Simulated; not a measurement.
Problem. These are the eigenvalues of the occupied orbitals of an atom or ion with whole-number occupations (eV). Calculated with a radial shooting solver on a logarithmic mesh with Libxc functionals: scalar-relativistic Kohn-Sham, r2SCAN, spin-polarised, spherical densities, finite nucleus; meta-GGA in the generalised Kohn-Sham scheme; Fermi nuclear charge, rms radius of each element as measured or else 0.836 A^(1/3) + 0.57 fm.

1s down: -174586.9
1s up: -174586.9
2s up: -35184.60
2s down: -35184.58
2p up: -27172.09
2p down: -27172.04
3s up: -9562.232
3s down: -9559.865
3p up: -7406.961
3p down: -7404.310
3d up: -5990.328
3d down: -5988.255
4s up: -2884.758
4s down: -2883.702
4p up: -2183.749
4p down: -2183.210
4d up: -1641.554
4d down: -1640.756
4f up: -1124.819
4f down: -1122.880
5s up: -927.2937
5s down: -921.3391
5p up: -695.6973
5p down: -687.9156
5d up: -497.4337
5d down: -489.0884
6s up: -353.5504
6s down: -348.8434
5f up: -309.7536
5f down: -301.8544
6p up: -278.6503
6p down: -275.7528

Which element is it, and in what charge state? The configuration may be excited. Open shells, if any, are filled with parallel spins first.

Solution. Z = 108, hassium, charge +14: Hs14+ in [Rn] 5f8. The list shows which subshells hold electrons but not how many an open one holds; the 1s level, -6416 hartree, gives Z - s = 113.3 by -(Z - s)^2/2, which with screening and relativity narrows Z to a few neighbours, and the depths of the outer levels then fix element, charge and occupations together.

Run time: the calculation behind this took 0.28 s of wall time on one thread (processor not recorded).
